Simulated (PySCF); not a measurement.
**Radial density of U (uranium, neutral)**

CAM-B3LYP, [Rn] 5f3 6d1 7s2, one real determinant. Calculation: PySCF 2.14, in cc-pVDZ-X2C; scalar relativity by spin-free X2C-1e.

| r (bohr) | 4πr²ρ (e/bohr) | 4πr²(ρα − ρβ) |
| --- | --- | --- |
| 0.0110 | 131.1 | 0.0002 |
| 0.0185 | 116.7 | 0.0005 |
| 0.0311 | 162.0 | 0.0020 |
| 0.0523 | 168.5 | 0.0077 |
| 0.0879 | 150.0 | 0.0488 |
| 0.148 | 151.2 | 0.2633 |
| 0.249 | 115.7 | 0.5456 |
| 0.418 | 75.86 | 0.0142 |
| 0.704 | 37.58 | 1.2822 |
| 1.18 | 14.97 | 2.3241 |
| 1.99 | 5.772 | 1.1849 |
| 3.35 | 1.277 | 0.3795 |
| 5.63 | 0.3153 | 0.0438 |
| 9.48 | 0.006111 | -0.0009 |

Densities and radii are taken from the X2C orbitals without a picture-change correction, which distorts them close to the nucleus.

⟨L²⟩ = 40.09 against 72 for a pure L term, so this real determinant mixes terms. Spin-orbit coupling, absent here, splits the open shell strongly.
